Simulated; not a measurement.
The aim was a calculation of C6H11O2 (SMILES [CH2]CCCOC(C)=O), doublet, geometry from GFN2-xTB with B3LYP/STO-3G.

The input:
Input:
```yaml
crystal:
  periodic: [false, false, false]
  atoms:
    - {symbol: C, position_ang: [-3.85807020, 0.95967222, -0.37650342]}
    - {symbol: C, position_ang: [-2.72379607, 0.02789644, -0.49555616]}
    - {symbol: C, position_ang: [-1.39761999, 0.64685582, -0.06119054]}
    - {symbol: C, position_ang: [-0.25058292, -0.34322575, -0.19481689]}
    - {symbol: O, position_ang: [0.95414043, 0.29651878, 0.22769156]}
    - {symbol: C, position_ang: [2.05926239, -0.45553238, 0.23387704]}
    - {symbol: C, position_ang: [3.24508912, 0.32972990, 0.72954954]}
    - {symbol: O, position_ang: [2.08017313, -1.60963750, -0.10279019]}
    - {symbol: H, position_ang: [-4.84320800, 0.64269278, -0.65596761]}
    - {symbol: H, position_ang: [-3.71897749, 1.95634279, -0.01046028]}
    - {symbol: H, position_ang: [-2.63802306, -0.32814218, -1.53343044]}
    - {symbol: H, position_ang: [-2.91680053, -0.87654340, 0.10142949]}
    - {symbol: H, position_ang: [-1.46450970, 0.97202389, 0.97819619]}
    - {symbol: H, position_ang: [-1.18084832, 1.52369226, -0.67324169]}
    - {symbol: H, position_ang: [-0.12987024, -0.67491334, -1.23287639]}
    - {symbol: H, position_ang: [-0.41651639, -1.23223889, 0.42498240]}
    - {symbol: H, position_ang: [3.09795120, 1.38880713, 0.54418736]}
    - {symbol: H, position_ang: [3.34243878, 0.16887191, 1.80158139]}
    - {symbol: H, position_ang: [4.14816110, -0.02802071, 0.24423123]}
basis:
  gaussian:
    orbitals: STO-3G
hamiltonian:
  xc: b3lyp
magnetization: {spin_polarized: true, initial_magnetization: 3}
```

The log (banner, timings and long lists left out):

```
Functional definition: B3LYP
731 factors; integrals over basis functions are off by at most 3.6e-5 eV
mean field evaluation 1: about -10353.7537 eV, gradient 1.1e1 eV
mean field evaluation 2: about -10354.1450 eV, gradient 9.4e0 eV
mean field evaluation 4: about -10354.6439 eV, gradient 1.5e0 eV
mean field evaluation 8: about -10354.6089 eV, gradient 7.9e-2 eV
mean field evaluation 16: about -10354.6090 eV, gradient 1.1e-3 eV
mean field -10354.60896181 eV, -380.5248607404 hartree, gradient 1.2e-5 eV, S^2 3.755996; 2 other end points of the search recorded, 0 dependent functions left out
reference -10354.60921849 eV, -380.5248701733 hartree; 33, 30 occupied and 18, 21 virtual orbitals, 731 factors
Total energy: -10354.60921849 eV, -380.5248701733 hartree
```

Q: Diagnose this run.

A: 3 unpaired electrons were typed, another state of the same parity. The run ends without an error, but with the wrong result: -380.52487 Eh against -380.70327 Eh for the correct input (111.9 kcal/mol). Signs: <S^2> 3.76 in place of 0.75. Mend: 1.
```diff
   xc: b3lyp
-magnetization: {spin_polarized: true, initial_magnetization: 3}
+magnetization: {spin_polarized: true, initial_magnetization: 1}
```
